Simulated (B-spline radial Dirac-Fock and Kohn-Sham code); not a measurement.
**Electron momentum distribution of Po⁸⁰⁺: Compton profiles**

System: the Po⁸⁰⁺ ion, [He] 2s2.

Input of the calculation (task.json; shells as n, l, electrons):

```json
{"items": [{
  "Z": 84,
  "q": 80,
  "cfg": [[1, 0, 2], [2, 0, 2]],
  "A": 209,
  "rrms": 5.5628,
  "do": ["scatter"],
  "s": [0.0, 0.06, 0.08, 0.1, 0.13, 0.16, 0.2, 0.25, 0.31, 0.39, 0.49, 0.62, 0.77, 0.97, 1.21, 1.52, 1.91, 2.39, 3.0, 3.76, 4.72, 5.91, 7.42],
  "pz": [0, 0.1, 0.2, 0.3, 0.4, 0.5, 0.6, 0.8, 1.0, 1.2, 1.4, 1.6, 1.8, 2.0, 2.5, 3.0, 4.0, 5.0, 7.0, 10.0, 15.0, 20.0, 30.0, 40.0, 60.0, 100.0],
  "hv_scatter": [2000, 8047.8, 10000, 17479.3, 50000, 100000, 200000, 1000000]
}]}
```

Run with: `python xray_run.py task.json out`

Calculated with a radial finite-basis atomic code, using the impulse approximation on Dirac-Fock orbitals of the configuration average with a finite nucleus. pz is in atomic units of momentum; subshell profiles are per electron, for a selection of subshells; open shells are spread over both j values by their weights.

```
 pz   J total  J 1s1/2   J 2s1/2
  0   0.07463  0.00847    0.0288
  1   0.07442  0.00847    0.0287
1.2   0.07433  0.00847    0.0287
1.4   0.07423  0.00847    0.0286
1.6   0.07410  0.00846    0.0286
1.8   0.07397  0.00846    0.0285
  2   0.07381  0.00846    0.0284
2.5   0.07336  0.00845    0.0282
  3   0.07281  0.00844    0.0280
  4   0.07143  0.00842    0.0273
  5   0.06971  0.00840    0.0265
  7   0.06539  0.00833    0.0244
 10   0.05737  0.00819    0.0205
 15   0.04285  0.00785    0.0136
 20   0.03049  0.00742   0.00783
 30   0.01681  0.00635   0.00205
 40   0.01210  0.00520  0.000850
 60  0.007850  0.00319  0.000736
100  0.002745  0.00109  0.000287
```

J(0) = 0.07463. The 2s1/2 subshell gives the largest part, 77 %.

Mean momentum ⟨p⟩ by subshell (a.u.): 1s1/2 94.7, 2s1/2 35.4.
